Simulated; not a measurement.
Excited configurations of Md: one electron is placed in a higher orbital outside [Rn] 5f13 7s1. The ground configuration is [Rn] 5f13 7s2. Method: Dirac Kohn-Sham, BLYP, spin-unpolarised, spherical densities, point nucleus; open shells fill j = l - 1/2 first; computed with a radial shooting solver on a logarithmic mesh with Libxc functionals. Excitation = E - E(ground); binding = E(ion) - E, where the ion is the core of charge +1; n* = 1/sqrt(2 binding) in atomic units, and the quantum defect is n - n*.

outer orbital  excitation (eV)  binding (eV)     n*  quantum defect  eigenvalue (eV)
6d3/2                    3.502         3.332  2.021           3.979           -0.682
7p1/2                    2.957         3.878  1.873           5.127           -1.797
7d3/2                    5.494         1.341  3.185           3.815           -0.595

The Delta-SCF ionisation energy is 6.835 eV (NIST Atomic Spectra Database: 6.6 eV, semi-empirical). Self-interaction in the functional shifts the binding energies and quantum defects, so they are the method's values and not measured ones. Spin polarisation and multiplet splitting are left out, so open shells lie too high by an amount that depends on their filling.

Beside tabulated values, note that spin-unpolarised runs miss the spin-polarisation part of the exchange energy of open shells.

Run times: 5 timed runs behind this took 0.19 to 0.47 s of wall time each (median 0.2 s), on one thread (processor not recorded).
